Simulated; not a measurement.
Dispersion coefficients C6 (hartree bohr^6) between ground-configuration atoms and ions, from the Casimir-Polder integral (3/pi) of alpha_A(iw) alpha_B(iw). Method: non-relativistic Kohn-Sham, exchange-only LDA, spin-polarised, spherical densities, point nucleus; open shells are filled with parallel spins first (spin-orbit coupling, left out, can overturn this in heavy ions); computed with a radial shooting solver on a logarithmic mesh with Libxc functionals. Response by self-consistent Sternheimer equations with the Hartree and adiabatic exchange-only LDA kernel. For heavy and open-shell atoms this level of theory can miss by tens of per cent.

C6      K3+   Fe2+     F3+     Si      I     He+     Nb   In3+    B2+
K3+   8.349
Fe2+  10.04  12.20
F3+   2.679  3.248  0.8718
Si    44.97  56.51   14.06  399.1
I     52.52  64.74   16.52  392.0  408.9
He+   1.026  1.234  0.3325  5.133  6.146  0.1278
Nb    71.39  90.47   22.43  665.6  636.2   8.168   1146
In3+  11.03  13.35   3.615  53.72  64.86   1.385  85.74  15.14
B2+   6.852  8.601   2.147  59.63  58.93  0.7857  99.15  8.243  8.918

Static polarisabilities (bohr^3): K3+ ([Ne] 3s2 3p4) 3.053, Fe2+ ([Ar] 3d6) 4.175, F3+ ([He] 2s2 2p2) 0.9623, Si ([Ne] 3s2 3p2) 47.29, I ([Kr] 4d10 5s2 5p5) 36.87, He+ (1s1) 0.3317, Nb ([Kr] 4d4 5s1) 100.1, In3+ ([Kr] 4d10) 3.449, B2+ ([He] 2s1) 6.796. The combination rule 2 Ca Cb / ((alpha_b/alpha_a) Ca + (alpha_a/alpha_b) Cb) gives 659.8 for Nb-Si, against 665.6 from the integral.

Time and hardware: 9 timed runs behind this needed 0.04 to 1.1 s of wall time each (median 0.35 s), on one thread (processor not recorded).
